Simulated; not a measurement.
Reactions of BFH5NSi, SMILES `N[SiH2]BF`.

Gas-phase electronic energies from the program, PBE0-D4/def2-TZVP geometries. CCSD(T)/CBS adds triple-zeta CCSD(T) − MP2 to the extrapolated MP2 energy (def2 sets, frozen cores). This one scheme is used for every species. Double bonds are as drawn, so ΔE can hold a change between cis and trans. Functionals use def2-TZVPP. For Ge outer-core shells are correlated without core-valence functions, which leaves a few kJ/mol of doubt a bond. Scalar relativity is left out up to krypton. Each species was taken in one conformer, which may not be the lowest. Close contacts that the SMILES don't draw, and that count in the energies: H···Al 1.86 Å in `N[SiH2]B[CH2][AlH2]`.

```tsv
reaction	CCSD(T)/CBS(def2) (eV)
`N[SiH2]BF` + `C[CH2][AlH2]` → `FBC[CH2][AlH2]` + `N[SiH3]`	-0.41
`N[SiH2]BF` + `SC1O[SiH2]1` → `N[SiH2]C1O[SiH2]1` + `FBS`	-1.65
`N[SiH2]BF` + `C/C(F)=C/CF` → `C[SiH](N)BF` + `F/C=C\CF`	?
`N[SiH2]BF` + CH₃NH₂ → `NC[SiH2]BF` + NH₃	?
`N[SiH2]BF` + `[OH][Ge]([F])([F])[F]` → `N[SiH2]B(F)F` + `[OH][GeH]([F])[F]`	-1.20
`N[SiH2]BF` + `[CH3][AlH2]` → `N[SiH2]B[CH2][AlH2]` + H–F	0.54
`N[SiH2]BF` → `NBF` + `[SiH2]`	1.15
`N[SiH2]BF` + `O=COC[SiH3]` → `FBOC[SiH3]` + `N[SiH2]C=O`	-1.32
`N[SiH2]BF` + `CS[SiH2]O` → `O[SiH2]SBF` + `C[SiH2]N`	-1.73
`N[SiH2]BF` + `C=NC(F)OC` → `C=NC(F)[SiH2]N` + `COBF`	?
```

(1) Fill in the missing values. (Best estimate.)

Largest T1 diagnostic: 0.015, for `O=COC[SiH3]`.

## Answers

(1) Computed: `N[SiH2]BF` + `C/C(F)=C/CF` → `C[SiH](N)BF` + `F/C=C\CF`: -0.18 eV; `N[SiH2]BF` + CH₃NH₂ → `NC[SiH2]BF` + NH₃: +0.55 eV; `N[SiH2]BF` + `C=NC(F)OC` → `C=NC(F)[SiH2]N` + `COBF`: -2.23 eV.

Wall times of runs on species here (2 to 14 atoms): PBE0-D4/def2-TZVPP single point (30 runs), 0.15 to 4.6 s each on 2 to 4 threads, plus one NVIDIA H100 GPU for one of the runs; PBE0-D4/def2-TZVP vibrational analysis (21 runs), 0.9 s to 10 min each on 2 to 4 threads. They ran on various AMD EPYC, Arm Neoverse and Intel Xeon processors (where recorded). Some hosts and some GPUs were shared, so the times are rough. The program was a development build.
